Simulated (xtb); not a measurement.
The aim was a calculation of C$_{2}$H$_{10}$BN, charge +1, doublet, geometry from GFN2-xTB (a state made from the parent by changing its charge; the spin is typed, not shown lowest) with GFN2-xTB with ALPB(water) (xtb).

xtb was given this input:
```
$ xtb mol.xyz --gfn 2 --chrg 1 --uhf 1 --alpb water --json

# file mol.xyz
14

B     2.40617658    0.42120245    1.54134332
H     3.50186607   -1.35699564    2.29203236
H     3.70147926    1.59758259    0.07339978
H     2.30108577    2.35052416    2.75360520
C    -0.04811303   -2.05362109   -1.64533901
N    -0.26603761   -0.29848031    0.51930577
C    -1.88821982    1.86711687   -0.15291789
H    -1.91331968   -2.65817539   -2.27586172
H     0.89835717   -1.11438809   -3.21123186
H     1.04112987   -3.71490726   -1.11780845
H    -1.16988254   -1.27235489    1.92668973
H    -3.73140511    1.22197692   -0.80624415
H    -1.01074419    2.95692042   -1.66059678
H    -2.16918899    3.09219221    1.47370033
```

It wrote (shortened):

```
   ID    Z sym.   atoms
    1    5 B      1
    2    1 H      2-4, 8-14
    3    6 C      5, 7
    4    7 N      6

           -------------------------------------------------
          |                Calculation Setup                |
           -------------------------------------------------

molecular fragmentation (1/2 indicates fragments):
12222222222222
# atoms in fragment 1/2:     1    13
 fragment masses (1/2) :       10.81       48.11
CMA distance (Bohr)    :   6.636
constraining FC (au)   :  0.0500

           -------------------------------------------------
          |                 G F N 2 - x T B                 |
           -------------------------------------------------

      * Solvation model:               ALPB
        Solvent                        water
        Parameter file                 internal GFN2-xTB/ALPB
        Dielectric constant                8.0200E+01
        Reference state                gsolv [1 M gas/solution]
        Free energy shift                  1.0808E-03 Eh       6.7819E-01 kcal/mol
        Temperature                        2.9815E+02 K
        Density                            1.0000E+00 kg/L
        Solvent mass                       1.8000E+01 g/mol
        Interaction kernel             P16
        Born radius scaling (c1)           1.4744E+00
        Born radii integrator          GBOBC
        Born offset                        0.0000E+00 a0       0.0000E+00 AA
        H-bond correction              true
        Ion screening                  false
        Surface tension                    1.0000E-05 Eh       1.5569E+01 dyn/cm
        Grid points                               230 per atom

          ...................................................
          :                      SETUP                      :
          :.................................................:
          :  # basis functions                  26          :
          :  # atomic orbitals                  26          :
          :  # shells                           18          :
          :  # electrons                        25          :
          :  max. iterations                   250          :
          :  Hamiltonian                  GFN2-xTB          :
          :  restarted?                      false          :
          :  GBSA solvation                   true          :
          :  PC potential                    false          :
          :  electronic temp.          300.0000000     K    :
[...]
         :: total energy             -11.492439081902 Eh    ::
[...]
    13   1 H        0.000     0.251     2.175     2.696
    14   1 H        0.000     0.190     2.871     3.098

 Mol. C6AA /au·bohr⁶  :       2559.269096
 Mol. C8AA /au·bohr⁸  :      56322.722953
 Mol. α(0) /au        :         92.637267

Wiberg/Mayer (AO) data.
largest (>0.10) Wiberg bond orders for each atom

 ---------------------------------------------------------------------------
     #   Z sym  total        # sym  WBO       # sym  WBO       # sym  WBO
 ---------------------------------------------------------------------------
     1   5 B    2.655 --     2 H    0.883     4 H    0.750     3 H    0.712
                             6 N    0.265
     2   1 H    0.975 --     1 B    0.883
     3   1 H    0.805 --     1 B    0.712
     4   1 H    0.846 --     1 B    0.750
     5   6 C    2.639 --    10 H    0.719     8 H    0.719     9 H    0.704
                             6 N    0.445
     6   7 N    2.509 --    11 H    0.964     7 C    0.465     5 C    0.445
                             1 B    0.265
     7   6 C    2.665 --    14 H    0.735    12 H    0.715    13 H    0.696
                             6 N    0.465
     8   1 H    0.932 --     5 C    0.719
     9   1 H    0.929 --     5 C    0.704
    10   1 H    0.933 --     5 C    0.719
    11   1 H    0.987 --     6 N    0.964
    12   1 H    0.933 --     7 C    0.715
    13   1 H    0.925 --     7 C    0.696
    14   1 H    0.946 --     7 C    0.735
 ---------------------------------------------------------------------------

Topologies differ in total number of bonds
Writing topology from bond orders to xtbtopo.mol

molecular dipole:
                 x           y           z       tot (Debye)
 q only:       -1.008      -0.354      -2.216
   full:       -1.372      -0.399      -2.146       6.552
molecular quadrupole (traceless):
                xx          xy          yy          xz          yz          zz
 q only:       -1.031     -13.481       6.570       5.686       8.123      -5.538
  q+dip:       -4.226     -13.146       9.285       2.832       6.694      -5.059
   full:       -3.662     -13.499       8.227       3.612       7.799      -4.565

           -------------------------------------------------
          | TOTAL ENERGY              -11.492439081902 Eh   |
          | GRADIENT NORM               0.187689871082 Eh/α |
          | HOMO-LUMO GAP               0.523937646935 eV   |
           -------------------------------------------------

normal termination of xtb
```

Problem. Find the mistake and give the fix.

Solution. Coordinates in bohr were typed where the program reads ångström. The run ends without an error, but with the wrong result: -11.49244 Eh against -13.15027 Eh for the correct input (1040.3 kcal/mol). Signs: gap 0.52 eV in place of 10.16 eV; gradient norm 0.188 Eh/bohr in place of 0.005 Eh/bohr. Mend: convert the coordinates to ångström or declare the unit.
```diff
-B     2.40617658    0.42120245    1.54134332
-H     3.50186607   -1.35699564    2.29203236
-H     3.70147926    1.59758259    0.07339978
-H     2.30108577    2.35052416    2.75360520
-C    -0.04811303   -2.05362109   -1.64533901
-N    -0.26603761   -0.29848031    0.51930577
-C    -1.88821982    1.86711687   -0.15291789
-H    -1.91331968   -2.65817539   -2.27586172
-H     0.89835717   -1.11438809   -3.21123186
-H     1.04112987   -3.71490726   -1.11780845
-H    -1.16988254   -1.27235489    1.92668973
-H    -3.73140511    1.22197692   -0.80624415
-H    -1.01074419    2.95692042   -1.66059678
-H    -2.16918899    3.09219221    1.47370033
+B      1.27329381     0.22289074     0.81564376
+H      1.85310772    -0.71809117     1.21289129
+H      1.95873847     0.84540430     0.03884149
+H      1.21768215     1.24384382     1.45714512
+C     -0.02546032    -1.08672948    -0.87067591
+N     -0.14078104    -0.15794898     0.27480478
+C     -0.99920290     0.98803570    -0.08092066
+H     -1.01248517    -1.40664584    -1.20433416
+H      0.47539014    -0.58970878    -1.69931072
+H      0.55094220    -1.96584426    -0.59151876
+H     -0.61907518    -0.67330121     1.01956030
+H     -1.97457455     0.64664234    -0.42664603
+H     -0.53486279     1.56473490    -0.87874997
+H     -1.14788538     1.63631765     0.77984863
```
